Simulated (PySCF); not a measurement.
# Electron correlation in Rn (radon, neutral)

[Xe] 4f14 5d10 6s1 6p6 6d1, high-spin 3D determinant (an excited configuration). Computed with PySCF 2.14 in aug-cc-pwCVTZ-DK3, with scalar relativity by spin-free X2C-1e. Frozen: [Kr] 4d10 4f14; 26 electrons correlated.

MP2 pair energies summed by pair of shells (mhartree):

```
 pair   energy  share (%)
5d-5d  -289.40       31.8
5d-6p  -189.13       20.8
6p-6p  -145.04       15.9
5p-5d  -106.24       11.7
6p-6d   -35.26        3.9
5p-5p   -30.11        3.3
5d-6s   -27.12        3.0
5s-5d   -20.89        2.3
6s-6p   -18.92        2.1
5p-6p   -17.98        2.0
5s-5p   -13.98        1.5
5p-6s    -5.47        0.6
5d-6d    -5.01        0.5
5s-5s    -2.67        0.3
5s-6p    -2.06        0.2
5s-6s    -0.67        0.1
6s-6d    -0.66        0.1
5p-6d    -0.41        0.0
5s-6d    -0.07        0.0
```

Total MP2 correlation energy: -911.11 mhartree.

Same-spin part -301.86 and opposite-spin part -609.25 mhartree; SCS-MP2 scales them by 1/3 and 6/5 to -831.72 mhartree.
